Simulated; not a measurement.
System: HO₃, charge 0, multiplicity 2. It need not be the lowest isomer of its formula. SMILES: [O]OO

Atoms: O1, O2, H3, O4. Bonds: O1-O2, O1-H3, O2-O4.

Optimised bond lengths (Å) and angles (degrees) at several levels: SVWN5/def2-TZVP with the program; PBE/def2-TZVP with the program; PBE0/def2-TZVP with the program; wB97X-V/def2-TZVP with the program; MP2/def2-TZVP with the program.

```csv
coordinate,SVWN5/def2-TZVP,PBE/def2-TZVP,PBE0/def2-TZVP,wB97X-V/def2-TZVP,MP2/def2-TZVP
O1-O2,1.564,1.625,1.498,1.476,1.437
O1-H3,0.984,0.982,0.969,0.971,0.974
O2-O4,1.216,1.227,1.227,1.240,1.241
O2-O1-H3,97.6,96.8,98.9,99.4,99.3
O1-O2-O4,111.2,111.3,110.1,109.3,109.3
```
